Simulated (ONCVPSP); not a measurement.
# polonium: ONCV pseudisation with PBE, scalar-relativistic reference atom.

The input file (ONCVPSP 4.0.1):

```
# ATOM AND REFERENCE CONFIGURATION
# atsym  z   nc   nv     iexc    psfile
  Po 84.00   12    3        4      upf
#
#   n    l    f
    1    0    2.00
    2    0    2.00
    2    1    6.00
    3    0    2.00
    3    1    6.00
    3    2   10.00
    4    0    2.00
    4    1    6.00
    4    2   10.00
    4    3   14.00
    5    0    2.00
    5    1    6.00
    5    2   10.00
    6    0    2.00
    6    1    4.00
#
# PSEUDOPOTENTIAL AND OPTIMIZATION
# lmax
    2
#
#   l,   rc,      ep,       ncon, nbas, qcut
    0    1.40    0.00    5   10    5.70
    1    1.90    0.00    4    7    4.40
    2    1.75    0.00    4    9    9.70
#
# LOCAL POTENTIAL
# lloc, lpopt,  rc(5),   dvloc0
    4    5    1.05    4.00
#
# VANDERBILT-KLEINMAN-BYLANDER PROJECTORs
# l, nproj, debl
    0    2    1.80
    1    2    1.70
    2    1    1.70
#
# MODEL CORE CHARGE
# icmod, fcfact, rcfact
    1    0.35    0.00
#
# LOG DERIVATIVE ANALYSIS
# epsh1, epsh2, depsh
   -3.00    5.00    0.02
#
# OUTPUT GRID
# rlmax, drl
    6.00    0.01
#
# TEST CONFIGURATIONS
# ncnf
    4
# nvcnf
#   n    l    f
    3
    5    2   10.00
    6    0    2.00
    6    1    3.00
#
    3
    5    2   10.00
    6    0    2.00
    6    1    2.00
#
    3
    5    2   10.00
    6    0    2.00
    6    1    1.00
#
    3
    5    2   10.00
    6    0    1.00
    6    1    4.00
#
```

Command:

```bash
oncvpsp.x < Po.dat > Po.out
```

The program printed (shortened: citation, most of the input echo, consistency checks and plot data are left out):

```
ONCVPSP  (Optimized Norm-Conservinng Vanderbilt PSeudopotential)
scalar-relativistic version 4.0.1

#   n    l    f        energy (Ha)
    1    0    2.00    -3.4283652E+03
    2    0    2.00    -6.1874724E+02
    2    1    6.00    -5.2761649E+02
    3    0    2.00    -1.5017038E+02
    3    1    6.00    -1.2423573E+02
    3    2   10.00    -9.8640120E+01
    4    0    2.00    -3.4926091E+01
    4    1    6.00    -2.6433518E+01
    4    2   10.00    -1.6865319E+01
    4    3   14.00    -6.3624023E+00
    5    0    2.00    -6.3175268E+00
    5    1    6.00    -3.9023360E+00
    5    2   10.00    -1.2211469E+00
    6    0    2.00    -6.2152201E-01
    6    1    4.00    -2.0660707E-01

Reference configufation results
  iterations    23
  all-electron total energy (Ha)   -2.21927148D+04

Begin loop to  construct optimized pseudo wave functions
and semi-local pseudopoentials for all angular momenta

   Wellstate for l =  0  n =  7
     eigenvalue =   1.1785
     asymptotic potential =   1.6785
     half-point radius =  2.9428

Calculating optimized projector #   1

 for l=   0

    Fraction of norm inside rc  0.143516
    Optimizing pswf for qcut=   5.70 a_B^-1,  ecut=  16.24 Ha

optimize: ERROR ps0norm > uunorm, code will stop
```

The run stopped because the continuity conditions at rc already need more norm inside rc than the all-electron wave has, so norm conservation cannot be met.

The run took about 0.33 s on one core of a shared server CPU.
